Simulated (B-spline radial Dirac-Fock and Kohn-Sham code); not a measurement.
The computed values come from a radial B-spline solver: Dirac-Fock (average of configuration) total-energy differences with a finite nucleus, the Breit interaction including its frequency dependence, and self-energy and vacuum-polarisation corrections. Free neutral atoms.

Problem. Order these X-ray lines by photon energy, lowest first.
A. Fr Mγ
B. Cm Mβ
C. Po Mα1
D. Te Lβ7
E. Ag Lβ3
F. Pd Lβ15

Solution. C (2503.3 eV), A (3091.5 eV), F (3172.8 eV), E (3238.2 eV), B (3738.7 eV), D (4332.1 eV).
